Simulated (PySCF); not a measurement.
Ionisation of `CCC#CC(C)(C)C` (C8H14)

System: `CCC#CC(C)(C)C` (C8H14). Numbering: `[CH3:1][CH2:2][C:3]#[C:4][C:5]([CH3:6])([CH3:7])[CH3:8]`

Computed at ωB97X-D3(BJ)/ma-def2-SVP // PBE0-D3(BJ)/def2-SVP with PySCF (density fitting, grid level 2). The prefix ma- adds one diffuse s and one diffuse p function on all atoms but H. Zero-point and thermal terms (298.15 K, 1 bar) come from unscaled PBE0-D3(BJ)/def2-SVP harmonic frequencies, with soft modes damped to free rotors in the entropy.

Frontier levels of the parent: HOMO -9.52 eV, LUMO 1.35 eV.

Oxidation to the radical cation:
```
Vertical ionisation energy (electronic)              : 9.29 eV
Adiabatic ionisation energy (with zero-point energy) : 9.01 eV
Adiabatic, electronic part                           : 9.09 eV
Vertical gap at the product's structure              : 8.71 eV
Inner reorganisation energy (four-point)             : 583 meV
Relaxation of product / of parent                    : 200 / 384 meV
⟨S²⟩ of the product                                  : 0.753
Largest spin populations                             : C3 0.42, C4 0.34, C7 0.09
Largest changes of atomic charge                     : C4 0.27, C3 0.26
Distances that move most (Å)                         : C5–C7 1.536 → 1.592; C4–C5 1.471 → 1.426; C3–C4 1.213 → 1.251; C2–C3 1.460 → 1.427
```

Measured values (NIST Chemistry WebBook, evaluated or the median of agreeing entries): adiabatic ionisation energy 9.18 eV (computed 9.01, difference -0.17).

Known limits: ma-def2-SVP is a small basis, whose errors can reach tens of kJ/mol.

Structures, frequencies and single points took 80 min of wall time on 1 thread of Arm Neoverse V1 (shared host), launched as `OMP_NUM_THREADS=1 python redox_run.py task.json out`.
